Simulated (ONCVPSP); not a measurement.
# Cutoff test, nobelium, ONCV

ONCVPSP 4.0.1 input, shortened (lines: element, Z, core and valence counts, functional; n l f; lmax; l rc ep ncon nbas qcut; lloc lpopt rc5 dvloc0; l nproj debl; icmod fcfact rcfact), LDA (Perdew-Wang 92), scalar-relativistic:

```
  No 102.00   14    4  -001012      upf
    1    0    2.00
    2    0    2.00
    2    1    6.00
    3    0    2.00
    3    1    6.00
    3    2   10.00
    4    0    2.00
    4    1    6.00
    4    2   10.00
    4    3   14.00
    5    0    2.00
    5    1    6.00
    5    2   10.00
    5    3   13.00
    6    0    2.00
    6    1    6.00
    6    2    2.00
    7    0    1.00
    2
    0    2.15    0.00    4    7    6.30
    1    1.60    0.00    4    8    5.80
    2    3.15    0.00    4    9    5.20
    4    5    1.40    6.00
    0    2    3.70
    1    2    3.40
    2    2    0.40
    3    2.25    1.40
```

**Question.** For each optimised wave give the share of its norm inside rc, the residual kinetic energy above qcut (Ha) and the cutoffs (Ha) for errors of 10, 1, 0.1 and 0.01 mHa per electron.

**Answer.**

```tsv
wave	norm inside rc	residual KE	10 mHa	1 mHa	0.1 mHa	0.01 mHa
6s	0.982	3.9e-07	8.6	12.6	15.1	17.1
7s	0.103	1.4e-06	6.5	12.2	15.4	17.9
6p	0.602	1.7e-03	12.7	22.5	73.2	86.4
p projector 2	0.074	2.4e-03	13.2	19.6	50.5	84.9
6d	0.550	7.2e-09	4.8	6.9	8.6	10.2
d projector 2	0.233	9.9e-09	5.1	7.1	8.9	10.4
```

The occupied waves need 22 Ha and 73 Ha for 1 and 0.1 mHa. 1 of 4 tests not solved or not reliable.

The ONCVPSP run behind this took 4.9 s on one thread (processor not recorded).
